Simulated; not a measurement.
Consider the ligand exchange at the Si–O bond: `CO[SiH](O)O[SiH3]` + HBr → `O[SiH](Br)O[SiH3]` + CH₃OH.

Isolated molecules relaxed with PBE0-D4/def2-TZVP; ΔE leaves out vibrations. CCSD(T)/CBS adds triple-zeta CCSD(T) − MP2 to the extrapolated MP2 energy (def2 sets, frozen cores). This one scheme is used for every species. Functionals use def2-TZVPP. B3LYP here is the variant with VWN-RPA as its local correlation; programs differ in this. For Br outer-core shells are correlated without core-valence functions, which leaves a few kJ/mol of doubt a bond. Scalar relativity is left out up to krypton. Each species was taken in one conformer, which may not be the lowest.

```csv
level,ΔE (kJ/mol),difference from CCSD(T)/CBS
r2SCAN-D4,11.9,0.6
B3LYP-D4,15.5,4.2
ωB97X-V,13.1,1.8
ωB97M-V,12.6,1.3
B2PLYP,15.7,4.4
PBE0,4.9,-6.4
B3LYP,15.3,4.0
MP2/def2-TZVPP,12.5,1.2
SCS-MP2/def2-TZVPP,16.3,5.0
CCSD/def2-TZVPP,19.1,7.8
CCSD(T)/def2-TZVPP,17.9,6.6
HF/def2-QZVPP,22.4,11.1
MP2/def2-QZVPP,9.2,-2.1
SCS-MP2/def2-QZVPP,13.4,2.1
MP2/CBS(def2),5.9,-5.4
CCSD/CBS(def2),12.6,1.3
CCSD(T)/CBS,11.3,0
```

Largest T1 diagnostic among the species: 0.011.

In def2-TZVPP, CCSD(T) changes the Hartree–Fock value by −3.1 kJ/mol (the triples alone add −1.3 kJ/mol) and MP2 changes it by −8.5 kJ/mol.

CCSD(T)/CBS has its own doubt, a few kJ/mol and more with outer-core shells, so smaller differences from it don't rank the levels.

Wall times of runs on species here (2 to 14 atoms): PBE0-D4/def2-TZVPP single point (4 runs), 0.5 to 3.6 s each on 2 to 4 threads, plus one NVIDIA H100 GPU for one of the runs; PBE0-D4/def2-TZVP relaxation (4 runs), 2.5 s to 4.5 min each on 2 to 4 threads, plus one NVIDIA H100 GPU for one of the runs. They ran on AMD EPYC 7B13 or AMD EPYC 7R13 (where recorded). Some hosts and some GPUs were shared, and the program was a development build.
